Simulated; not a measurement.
Values are calculated unless marked as measured or tabulated.
Charge is removed step by step from the 6p down level of the thorium ion Th3+, starting from [Hg] 5f1 6p(up 3, down 3). Code: a radial shooting solver on a logarithmic mesh with Libxc functionals. Model: scalar-relativistic Kohn-Sham, SCAN, spin-polarised, spherical densities, finite nucleus; open shells are filled with parallel spins first (spin-orbit coupling, left out, can overturn this in heavy ions); meta-GGA in the generalised Kohn-Sham scheme; Fermi nuclear charge, rms radius 5.7848 fm.

removed (e)  E - E(0) (eV)  eigenvalue (eV)  E minus straight line (eV)
0                    0.000          -43.162                       0.000
0.125                5.479          -44.482                      -0.577
0.25                11.118          -45.807                      -0.994
0.375               16.923          -47.137                      -1.245
0.5                 22.895          -48.469                      -1.329
0.625               29.027          -49.806                      -1.253
0.75                35.335          -51.145                      -1.000
0.875               41.810          -52.486                      -0.582
1                   48.447          -53.827                       0.000

Removing the whole electron costs 48.447 eV by Delta-SCF, against 43.162 eV from minus the eigenvalue at the starting occupation. Slater's transition state (half an electron removed) gives 48.469 eV. Integrating minus the eigenvalue over the occupation (Janak's theorem) gives 48.478 eV. In this scalar-relativistic scheme the density is built from large components alone, so the theorem holds only approximately. The mean slope of the eigenvalue, de/dn, is 10.7 eV per electron.

Cost: 9 timed runs behind this took 0.36 to 0.39 s of wall time each (median 0.37 s), on one thread (processor not recorded).
